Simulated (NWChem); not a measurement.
```csv
,SMILES,formula,geometry optimised at
A,C#Cc1nccs1,C5H3NS,PBE0/def2-SVP
B,N#Cc1ccsc1,C5H3NS,PBE0/def2-SVP
C,C[SiH](C)C,C3H10Si,PBE0/def2-SVP
D,c1(C#C)cncs1,C5H3NS,PBE0/def2-SVP
```

**Question.** Rank by dipole moment, lowest first, as NWChem gives it at B3LYP/def2-TZVP.

**Answer.** C (0.56 D), D (1.28 D), A (1.73 D), B (4.40 D)
